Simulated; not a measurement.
Sc+, configuration [Ar] 3d1 4p1 (not the ground configuration).

All-electron calculation, scalar-relativistic Kohn-Sham, SCAN, spin-polarised, spherical densities, finite nucleus; open shells are filled with parallel spins first; meta-GGA in the generalised Kohn-Sham scheme; Fermi nuclear charge, rms radius 3.5459 fm. Program: a radial shooting solver on a logarithmic mesh with Libxc functionals.

Energy parts (eV):
total: -20789.114
kinetic: 20948.317
electron-nucleus: -49217.846
Hartree: 8541.712
exchange-correlation: -1061.297

Orbitals (lengths in bohr, moments of r in powers of bohr; r(90%) holds 90 % of the orbital's charge):
orbital	occ.	eigenvalue (eV)	r(90%)
1s up	1	-4424.827	0.130
1s down	1	-4424.807	0.130
2s up	1	-489.9454	0.532
2s down	1	-489.6153	0.532
2p up	3	-401.4303	0.506
2p down	3	-401.1644	0.505
3s up	1	-65.8315	1.61
3s down	1	-64.6362	1.61
3p up	3	-43.3559	1.79
3p down	3	-42.1693	1.79
3d up	1	-11.1559	2.93
4p up	1	-7.2935	5.95

The highest occupied level is 4p up at -7.293 eV. The density falls to 0.001 e/bohr^3 at r = 4.54 bohr. Summed over all electrons, <r^2> = 35.53 bohr^2, which gives a Langevin (diamagnetic) susceptibility term of -28.1 x 10^-6 cm^3/mol. Spin moment in Bohr magnetons: 2. The spin density at the nucleus is -0.1640 e/bohr^3 (1s -0.0195, 2s -0.2626, 3s 0.1180).

Empty levels of this run are not shown, since the potential may be unsettled where no density lies.

Timing: the calculation behind this took 0.18 s of wall time on one thread (processor not recorded).
